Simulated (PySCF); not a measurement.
**Dipole moment and polarisability of `C#C[SiH2]CC#N`**

Compound: C4H5NSi.
Geometry (GFN2-xTB, Å), atoms numbered from 1 in this order:
```xyz
11
C4H5NSi angstrom
C      2.3363    1.5285   -0.9789
C      1.6124    0.8282   -0.3220
Si     0.4974   -0.2472    0.6883
C     -1.1622   -0.2690   -0.2867
C     -2.1294   -1.0726    0.3861
N     -2.8811   -1.7247    0.9522
H      2.9727    2.1397   -1.5526
H      0.2810    0.3525    2.0066
H      1.0392   -1.6058    0.7572
H     -1.0061   -0.6715   -1.2893
H     -1.5547    0.7446   -0.3867
```

Level: PBE0/def2-SVPD (PySCF), static field, nuclei fixed, core orbitals frozen in the response. The polarisability tensor in these axes (au):

```
x    86.21  19.73 -12.29
y    19.73  70.87 -12.07
z   -12.29 -12.07  66.99
```

Q: Give the principal values, the mean and the anisotropy Δα = √{½[(α1 − α2)² + (α2 − α3)² + (α1 − α3)²]}.

A: Principal values 55.53, 61.59 and 106.94 au; mean 74.69 au = 11.07 Å³ = 12.31 × 10⁻⁴⁰ C²·m²/J; Δα = 48.67 au (65 % of the mean).

Q: What is the dipole moment, and where does it point?

A: (3.07, 2.47, -2.01) D, 4.43 D in size, pointing from the negative to the positive side. Measured along this direction, the outermost atoms are N6 at the negative end and H7 at the positive end.

Q: In TDDFT the mean static polarisability is Σ f/ω² over all singlet excitations (ω in hartree). How much of it do the 8 lowest give? Their energies (eV) and oscillator strengths: 6.14, 0.0001; 6.38, 0.0113; 6.40, 0.0007; 7.40, 0.1560; 7.47, 0.0000; 7.71, 0.0007; 7.74, 0.0055; 7.88, 0.0072.

A: They add up to 2.49 au, 3.3 % of the 74.69 au; the largest single term is 2.11 au, from the state at 7.40 eV. Terms in order: 0.00, 0.20, 0.01, 2.11, 0.00, 0.01, 0.07, 0.09 au. Higher excitations give the rest. The strengths listed sum to 0.181.

Q: What are the principal values of the traceless quadrupole moment, Θ = ½Σq(3rr − r²1), about the centre of nuclear charge?

A: -12.31, 4.62, 7.68 D·Å. The values depend on the origin, since the dipole doesn't vanish. The electronic extent ⟨r²⟩ about the same centre is 958 bohr², a root-mean-square distance of 2.32 Å for the 50 electrons.

Q: What molar refraction does this α imply?

A: Lorentz–Lorenz: R = (4π/3)N_A α = 2.5225 cm³/(mol·Å³) × 11.07 Å³ = 27.9 cm³/mol, in the limit of long wavelengths.

Q: Rayleigh depolarisation ratio (linearly polarised light, static tensor)?

A: ρ = 3Δα²/(45ᾱ² + 4Δα²) = 7106.1/(251030 + 9474.7) = 0.0273.

Q: Refractivity n − 1 of an ideal gas of it at 500 K and 1 atm, from the electronic α?

A: N = p/kT = 1.4678 × 10¹⁹ cm⁻³, so n − 1 = 2π × N × 11.07 × 10⁻²⁴ cm³ = 1021 × 10⁻⁶ at long wavelengths, for an ideal gas.

The structure is a single GFN2-xTB conformer in the gas phase; no vibrational or solvent corrections.

Run time: the TDDFT PBE0/def2-SVPD run behind this (11 atoms in its input) needed 41 s of wall time on one thread of Intel Xeon at 2.5 GHz, with a peak memory of 0.69 GiB. The host was shared with other jobs.
